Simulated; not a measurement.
The gradient vanishes at this geometry of cyclotrisilazane.

```xyz
15

Si     1.7033    -0.4118    -0.4306
N      0.2867    -1.4120    -0.3945
Si    -1.1664    -1.2666     0.5414
N     -1.4573     0.4299     0.6783
Si    -0.5537     1.6145    -0.2133
N      1.1330     1.2023    -0.2042
H      2.3601    -0.6705    -1.7381
H      2.7040    -0.7073     0.6288
H      0.2816    -2.1635    -1.0707
H     -2.2099    -2.0282    -0.1929
H     -1.0880    -1.8393     1.9114
H     -1.9899     0.7564     1.4717
H     -0.7271     2.9369     0.4348
H     -1.0485     1.6790    -1.6078
H      1.7719     1.8801     0.1858
```
Charge 0, spin multiplicity 1.

**Question.** Is this stationary point a minimum or a saddle point for B3LYP (VWN5)/def2-TZVP, unrestricted? Give the evidence from the Hessian.

**Answer.** Minimum. Harmonic wavenumbers (cm⁻¹): 80, 114, 155, 255, 300, 308, 322, 406, 497, 588, 614, 649, 661, 690, 703, 739, 762, 783, 812, 921, 932, 946, 970, 971, 990, 1020, 1023, 1159, 1185, 1213, 2180, 2184, 2198, 2203, 2216, 2224, 3572, 3585, 3586. No other multiplicity that converged ends lower. At this point <S²> = 0.00.
